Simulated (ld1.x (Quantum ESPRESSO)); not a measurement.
# Li RRKJ: all-electron and pseudo phase curves

lithium, norm-conserving RRKJ (Kleinman–Bylander form), made with ld1.x (Quantum ESPRESSO) 7.5 (PBEsol, scalar-relativistic). Core [He], reference 2s1 2p0. Waves: 2p (bound, empty): rc 4.20 bohr; 3d channel at -0.1 Ry: rc 3.35 bohr; 2s (bound): rc 2.25 bohr. Local part: the s channel. Core correction: none.

The phase is arctan(r·u′/u) with u = r·R(r), unwrapped; energies in Ry, scanned from -2 to 5 Ry. A pole is an energy at which the radial function vanishes at the test radius. The pseudo phase is shifted by a multiple of π to meet the all-electron one at the reference energy, and phase errors are pseudo minus all-electron; the curves can meet again beyond the range given. Levels narrower than the energy grid can be missing from the lists of poles.

Task: For each channel, where are the poles, and over which energies does the pseudopotential scatter like the atom?

Result:

| channel | radius (bohr) | reference energy (Ry) | poles, all-electron | poles, pseudo | unbroken range about the reference energy with phases within 0.05 rad | phase error 1 Ry above the reference energy (rad) |
| --- | --- | --- | --- | --- | --- | --- |
| s | 4.57 | -0.21 | 0.08, 1.97, 4.96 | 0.08, 1.86, 4.31 | below 0.7 | -0.093 |
| p | 4.57 | -0.08 | 0.25, 1.81, 4.40 | 0.26, 2.10 | below 0.6 | +0.576 |
| d | 4.57 | -0.10 | 1.06, 3.25 | 1.07, 3.39 | below 1.8 | +0.001 |

Phases in the d channel:

| E (Ry) | all-electron | pseudo |
| --- | --- | --- |
| -2.00 | 1.419 | 1.419 |
| -1.76 | 1.409 | 1.409 |
| -1.52 | 1.398 | 1.398 |
| -1.28 | 1.383 | 1.383 |
| -1.04 | 1.365 | 1.365 |
| -0.80 | 1.340 | 1.340 |
| -0.56 | 1.303 | 1.303 |
| -0.32 | 1.244 | 1.244 |
| -0.08 | 1.129 | 1.129 |
| 0.16 | 0.803 | 0.803 |
| 0.40 | -0.470 | -0.469 |
| 0.64 | -1.274 | -1.272 |
| 0.88 | -1.487 | -1.485 |
| 1.12 | -1.593 | -1.591 |
| 1.36 | -1.679 | -1.675 |
| 1.60 | -1.793 | -1.782 |
| 1.84 | -2.073 | -2.019 |
| 2.08 | -3.532 | -3.210 |
| 2.32 | -4.380 | -4.311 |
| 2.56 | -4.556 | -4.525 |
| 2.80 | -4.632 | -4.612 |
| 3.04 | -4.680 | -4.662 |
| 3.28 | -4.716 | -4.698 |
| 3.52 | -4.750 | -4.728 |
| 3.76 | -4.787 | -4.757 |
| 4.00 | -4.835 | -4.790 |
| 4.24 | -4.919 | -4.832 |
| 4.48 | -5.144 | -4.898 |
| 4.72 | -6.501 | -5.043 |
| 4.96 | -7.500 | -5.638 |

The calculation behind this took 0.51 s of wall time on one thread (processor not recorded).
